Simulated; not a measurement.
Reactions of CH7BClNSi, SMILES `BN(C)[SiH2]Cl`.

Calculated with an electronic-structure code (gas phase, PBE0-D4/def2-TZVP geometries, no zero-point term in ΔE). CBS: MP2 limit from def2 TZ/QZ plus the TZ coupled-cluster correction, frozen cores. def2 core potentials past Kr. For Bi, Ge outer-core shells are correlated without core-valence functions, which leaves a few kJ/mol of doubt a bond. Scalar relativity is left out up to krypton. One conformer a species, not always the lowest.

**Question.** Order these by ΔE at CCSD(T)/CBS, lowest first. (Best estimate.)
A. `BN(C)[SiH2]Cl` + `OC[SiH2]Cl` → `BOC[SiH2]Cl` + `CN[SiH2]Cl`
B. `BN(C)[SiH2]Cl` + `NC(=O)S` → `BNC(=O)S` + `CN[SiH2]Cl`
C. `BN(C)[SiH2]Cl` + `[NH2][GeH2][Cl]` → `Cl[SiH2][NH][GeH2][Cl]` + `BNC`
D. `BN(C)[SiH2]Cl` + `CO[SiH2]S[SiH2]O` → `CO[SiH2]S[SiH2]OC` + `BN[SiH2]Cl`
E. `BN(C)[SiH2]Cl` + `CC=N` → `C/C=N\[SiH2]Cl` + `BNC`
F. `BN(C)[SiH2]Cl` + `CC[SiH3]` → `[SiH3]CC[SiH2]Cl` + `BNC`
G. `BN(C)[SiH2]Cl` + `C[SiH](F)P` → `BP[SiH](C)F` + `CN[SiH2]Cl`
H. `BN(C)[SiH2]Cl` + `[CH3][Bi]([F])[Cl]` → `BN(C)[SiH2]F` + `[CH3][Bi]([Cl])[Cl]`

**Answer.** H (-82.1 kJ/mol), C (-20.2 kJ/mol), A (-8.3 kJ/mol), E (+3.0 kJ/mol), B (+12.4 kJ/mol), D (+39.6 kJ/mol), F (+52.7 kJ/mol), G (+93.7 kJ/mol).

Largest T1 diagnostic: 0.016, for `BNC(=O)S`.

Wall-clock times of runs on species here: PBE0-D4/def2-TZVP vibrational analysis (14 runs), 28 s to 3.1 min each. They ran on 2 to 4 threads of various Arm Neoverse and Intel Xeon processors (where recorded). Some shared hosts; development build.
